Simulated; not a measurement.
Reactions of `N[SiH]([SiH3])S`.

Gas-phase electronic energies from the program, PBE0-D4/def2-TZVP geometries. CCSD(T)/CBS adds triple-zeta CCSD(T) − MP2 to the extrapolated MP2 energy (def2 sets, frozen cores). This one scheme is used for every species. Functionals use def2-TZVPP. One conformer a species, not always the lowest.

```
                                                  reaction  PBE-D4 (kcal/mol)  CCSD(T)/CBS(def2) (kcal/mol)
            `N[SiH]([SiH3])S` + H₂ → `N[SiH2][SiH3]` + H₂S               13.1                          11.8
                `N[SiH]([SiH3])S` + H₂ → `N[SiH2]S` + SiH₄               -1.4                          -5.1
      `N[SiH]([SiH3])S` + CH₃SH → `CS[SiH](N)[SiH3]` + H₂S               -1.2                          -1.1
                  `N[SiH]([SiH3])S` → `[SiH3]S` + `N[SiH]`               40.9                          39.2
                 `N[SiH]([SiH3])S` → `N[SiH2]S` + `[SiH2]`               60.1                          56.1
                  `N[SiH]([SiH3])S` → `N[SiH3]` + `[SiH]S`               42.5                          41.2
         `N[SiH]([SiH3])S` + H–F → `F[SiH]([SiH3])S` + NH₃              -19.6                         -19.7
             `N[SiH]([SiH3])S` + CH₄ → `C[SiH](N)S` + SiH₄                2.5                          -0.9
`N[SiH]([SiH3])S` + `OB(F)F` → `FB(F)O[SiH3]` + `N[SiH2]S`              -14.4                         -21.0
         `N[SiH]([SiH3])S` + NH₃ → `N[SiH](N)[SiH3]` + H₂S                4.1                           2.4
```

Largest T1 diagnostic: 0.016, for `[SiH]S`.

Wall times of runs on species here (2 to 14 atoms): PBE0-D4/def2-TZVPP single point (21 runs), 0.05 to 7.5 s each on 2 to 4 threads, plus one NVIDIA H100 GPU for one of the runs; PBE0-D4/def2-TZVP vibrational analysis (18 runs), 0.15 s to 2.1 min each on 2 to 4 threads. They ran on various AMD EPYC, Arm Neoverse and Intel Xeon processors (where recorded). Some hosts and some GPUs were shared with other jobs. The program was a development build.
